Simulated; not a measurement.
Coulomb parameter of the 5f shell of neutral uranium in the model configuration [Rn] 5f2 6d1 7s2 7p1, as a second difference U = [E(n + 0.5) + E(n - 0.5) - 2 E(n)] / (0.5)^2 with all orbitals relaxed. "Bare": the charge of the atom changes with n. "Screened": the 7p shell takes up the change at fixed total charge, which measures U(5f,5f) + U(7p,7p) - 2 U(5f,7p). All-electron calculation, scalar-relativistic Kohn-Sham, PBE, spin-unpolarised, spherical densities, point nucleus. Program: a radial shooting solver on a logarithmic mesh with Libxc functionals.

| case | configuration | E - E(n) (eV) |
|---|---|---|
| start | [Rn] 5f2 6d1 7s2 7p1 | 0.000 |
| bare +0.5 | [Rn] 5f2.5 6d1 7s2 7p1 | -3.256 |
| bare -0.5 | [Rn] 5f1.5 6d1 7s2 7p1 | 5.843 |
| screened +0.5 | [Rn] 5f2.5 6d1 7s2 7p0.5 | -2.846 |
| screened -0.5 | [Rn] 5f1.5 6d1 7s2 7p1.5 | 4.111 |

U(bare) = 10.345 eV, U(screened by 7p) = 5.058 eV, against the Slater integral F0(5f,5f) = 17.985 eV with frozen orbitals. The step up makes a negative ion, whose loosely bound charge lowers the bare value.

Timing: 5 timed runs behind this took 0.31 to 0.4 s of wall time each (median 0.33 s), on one thread (processor not recorded).
